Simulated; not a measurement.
The radium ion Ra84+, 4 electrons, occupied as [He] 2s2.

Method: Dirac Kohn-Sham, PBE, spin-unpolarised, spherical densities, finite nucleus; Fermi nuclear charge, rms radius 5.7211 fm; computed with a radial shooting solver on a logarithmic mesh with Libxc functionals.

Energy parts (eV):
| part | energy |
|---|---|
| total | -295214.12 |
| kinetic | 386924.59 |
| electron-nucleus | -686648.90 |
| Hartree | 6929.23 |
| exchange-correlation | -2419.05 |

Orbitals (lengths in bohr, moments of r in powers of bohr; r(max) is where P^2 peaks; r(90%) holds 90 % of the orbital's charge):
orbital	occ.	eigenvalue (eV)	<r^4>	r(max)	r(90%)	small-component weight
1s1/2	2	-115499.7	2.427e-07	0.008769	0.0267	1.15e-01
2s1/2	2	-28969.49	0.00002883	0.05066	0.0914	2.89e-02

The highest occupied level is 2s1/2 at -28969 eV. The electron density at the nucleus is 4.239e+06 e/bohr^3. The density falls to 0.001 e/bohr^3 at r = 0.24 bohr. For comparison, the ionisation energy in NIST's Atomic Spectra Database is 29050 eV (theoretical). In exact Kohn-Sham theory the highest level is minus the ionisation energy, but local and semilocal functionals leave it too shallow, through self-interaction and a potential that decays too fast; potentials with the right tail come closer. Summed over all electrons, <r^2> = 0.008717 bohr^2, which gives a Langevin (diamagnetic) susceptibility term of -0.0069 x 10^-6 cm^3/mol.

The calculation behind this took 0.04 s of wall time on one thread (processor not recorded).
